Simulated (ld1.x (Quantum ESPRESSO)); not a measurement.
**LDA (PZ) TM dataset for Cf (Z = 98), scalar-relativistic all-electron reference.**

californium, norm-conserving Troullier–Martins (Kleinman–Bylander form), made with ld1.x (Quantum ESPRESSO) 7.5 (LDA (PZ), scalar-relativistic). Core [Xe] 4f14, reference 5d10 5f9 6s2 6p6 6d1 7s2 7p0. Waves: 6s (bound): rc 1.55 bohr; 6p (bound): rc 1.60 bohr; 5d (bound): rc 0.75 bohr; 5f (bound): rc 1.25 bohr. Local part: all-electron potential smoothed inside 1.20 bohr (lloc = -1). Core correction: none.

Occupied shells without a wave of their own: 6d, 7s. They enter only through the test configuration that unscreens the potential.

All-electron outer shells of the reference configuration (LDA (PZ), scalar-relativistic, ld1.x):

```tsv
shell	level (eV)	outermost node (bohr)	outermost maximum (bohr)
5s	-408.19	0.34	0.56
5p	-267.56	0.37	0.63
5d	-131.64	0.39	0.71
6s	-60.36	0.69	1.18
6p	-27.27	0.79	1.42
5f	-8.42	0.38	0.86
7s	-4.88	1.54	3.13
6d	-1.99	0.94	2.20
7p	-1.17	1.99	4.72
```

**Question.** Is a potential produced?

**Answer.** No. ld1.x (Quantum ESPRESSO) 7.5 stopped with "run_pseudo: Errors in PS-KS equation": the pseudo-atom solver did not find the valence states with the expected number of nodes, which is the usual sign of a ghost state. Before that it printed "Warning: n=2, l=0 expected 1 nodes, found 2".

The run behind this lasted 1.6 s of wall time on one thread (processor not recorded).
